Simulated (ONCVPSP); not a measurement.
# LDA (Perdew-Zunger) ONCV dataset for tungsten, scalar-relativistic all-electron reference.

The input file (ONCVPSP 4.0.1):

```
# ATOM AND REFERENCE CONFIGURATION
# atsym  z   nc   nv     iexc    psfile
  W 74.00   11    4        3      upf
#
#   n    l    f
    1    0    2.00
    2    0    2.00
    2    1    6.00
    3    0    2.00
    3    1    6.00
    3    2   10.00
    4    0    2.00
    4    1    6.00
    4    2   10.00
    4    3   14.00
    5    0    2.00
    5    1    6.00
    5    2    4.00
    6    0    1.50
    6    1    0.50
#
# PSEUDOPOTENTIAL AND OPTIMIZATION
# lmax
    2
#
#   l,   rc,      ep,       ncon, nbas, qcut
    0    2.80    0.00    3    8    2.90
    1    2.30    0.00    4    9    5.10
    2    2.35    0.00    4    9    6.50
#
# LOCAL POTENTIAL
# lloc, lpopt,  rc(5),   dvloc0
    4    5    1.85    2.00
#
# VANDERBILT-KLEINMAN-BYLANDER PROJECTORs
# l, nproj, debl
    0    1    2.90
    1    2    0.50
    2    2    0.70
#
# MODEL CORE CHARGE
# icmod, fcfact, rcfact
    1    0.35    0.00
#
# LOG DERIVATIVE ANALYSIS
# epsh1, epsh2, depsh
   -3.00    5.00    0.02
#
# OUTPUT GRID
# rlmax, drl
    6.00    0.01
#
# TEST CONFIGURATIONS
# ncnf
    4
# nvcnf
#   n    l    f
    4
    5    1    6.00
    5    2    4.00
    6    0    2.00
    6    1    0.00
#
    4
    5    1    6.00
    5    2    4.00
    6    0    1.00
    6    1    0.00
#
    4
    5    1    6.00
    5    2    4.00
    6    0    0.00
    6    1    0.00
#
    4
    5    1    6.00
    5    2    3.00
    6    0    2.00
    6    1    1.00
#
```

Command:

```bash
oncvpsp.x < W.dat > W.out
```

Resulting log (shortened: citation, most of the input echo, consistency checks and plot data are left out):

```
ONCVPSP  (Optimized Norm-Conservinng Vanderbilt PSeudopotential)
scalar-relativistic version 4.0.1

#   n    l    f        energy (Ha)
    1    0    2.00    -2.5518939E+03
    2    0    2.00    -4.4052012E+02
    2    1    6.00    -3.8539259E+02
    3    0    2.00    -1.0145968E+02
    3    1    6.00    -8.5137699E+01
    3    2   10.00    -6.6335661E+01
    4    0    2.00    -2.0930191E+01
    4    1    6.00    -1.5574141E+01
    4    2   10.00    -8.7862175E+00
    4    3   14.00    -1.2601489E+00
    5    0    2.00    -2.9443851E+00
    5    1    6.00    -1.6246231E+00
    5    2    4.00    -1.9910325E-01
    6    0    1.50    -2.3775652E-01
    6    1    0.50    -6.9723286E-02

Reference configufation results
  iterations    27
  all-electron total energy (Ha)   -1.61330193D+04

Begin loop to  construct optimized pseudo wave functions
and semi-local pseudopoentials for all angular momenta

Calculating optimized projector #   1

 for l=   0

    Fraction of norm inside rc  0.437473
    Optimizing pswf for qcut=   2.90 a_B^-1,  ecut=   4.22 Ha
    Residual kinetic energy error=  7.57D-05 Ha
 ERROR pspot:  first pseudo wave function has node,          program will stop
 ERROR pspot: try changing psp parameters for this l
```

The run stopped because the optimised pseudo-wave of the first projector has a node, so the radial equation cannot be inverted for a potential.

The run took about 0.34 s on one core of a shared server CPU.
